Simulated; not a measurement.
Species: the curium ion Cm7+. Configuration: [Hg] 5f5 6p4 (the NIST ground configuration).

All-electron calculation, scalar-relativistic Kohn-Sham, r2SCAN, spin-polarised, spherical densities, finite nucleus; open shells are filled with parallel spins first (spin-orbit coupling, left out, can overturn this in heavy ions); meta-GGA in the generalised Kohn-Sham scheme; Fermi nuclear charge, rms radius 5.8153 fm. Program: a radial shooting solver on a logarithmic mesh with Libxc functionals.

Energy parts (eV):
total: -848769.73
kinetic: 1015804.85
electron-nucleus: -2156120.90
Hartree: 305341.41
exchange-correlation: -13795.08

Orbitals (lengths in bohr, moments of r in powers of bohr; r(90%) holds 90 % of the orbital's charge):
| orbital | occ. | eigenvalue (eV) | r(90%) | <r^4> |
|---|---|---|---|---|
| 1s up | 1 | -128936.9 | 0.0238 | 1.558e-07 |
| 1s down | 1 | -128936.7 | 0.0238 | 1.558e-07 |
| 2s up | 1 | -24626.70 | 0.0841 | 0.00002087 |
| 2s down | 1 | -24626.67 | 0.0841 | 0.00002087 |
| 2p up | 3 | -20166.33 | 0.0830 | 0.00001987 |
| 2p down | 3 | -20166.22 | 0.0830 | 0.00001987 |
| 3s up | 1 | -6392.112 | 0.204 | 0.0007330 |
| 3s down | 1 | -6391.010 | 0.204 | 0.0007328 |
| 3p up | 3 | -5162.414 | 0.215 | 0.0009045 |
| 3p down | 3 | -5161.242 | 0.215 | 0.0009043 |
| 3d up | 5 | -4159.799 | 0.203 | 0.0007042 |
| 3d down | 5 | -4158.882 | 0.203 | 0.0007039 |
| 4s up | 1 | -1749.785 | 0.427 | 0.01445 |
| 4s down | 1 | -1749.157 | 0.427 | 0.01446 |
| 4p up | 3 | -1347.317 | 0.466 | 0.02046 |
| 4p down | 3 | -1346.870 | 0.466 | 0.02046 |
| 4d up | 5 | -963.9216 | 0.494 | 0.02545 |
| 4d down | 5 | -963.3710 | 0.494 | 0.02541 |
| 4f up | 7 | -567.4249 | 0.504 | 0.02743 |
| 4f down | 7 | -566.3967 | 0.504 | 0.02730 |
| 5s up | 1 | -472.2128 | 0.866 | 0.2491 |
| 5s down | 1 | -468.8649 | 0.864 | 0.2460 |
| 5p up | 3 | -345.6744 | 0.982 | 0.4088 |
| 5p down | 3 | -341.3421 | 0.978 | 0.4023 |
| 5d up | 5 | -216.5421 | 1.16 | 0.7735 |
| 5d down | 5 | -211.2817 | 1.15 | 0.7583 |
| 6s up | 1 | -144.0747 | 1.79 | 4.558 |
| 6s down | 1 | -137.6195 | 1.81 | 4.721 |
| 6p up | 3 | -108.6407 | 2.09 | 8.441 |
| 6p down | 1 | -102.8937 | 2.13 | 9.020 |
| 5f up | 5 | -95.9389 | 1.62 | 2.891 |
| 5f down | 0 | -89.8188 | 1.63 | 2.978 |

The highest occupied level is 5f up at -95.939 eV. The density falls to 0.001 e/bohr^3 at r = 2.93 bohr.

The calculation behind this took 0.31 s (wall time) on one thread (processor not recorded).
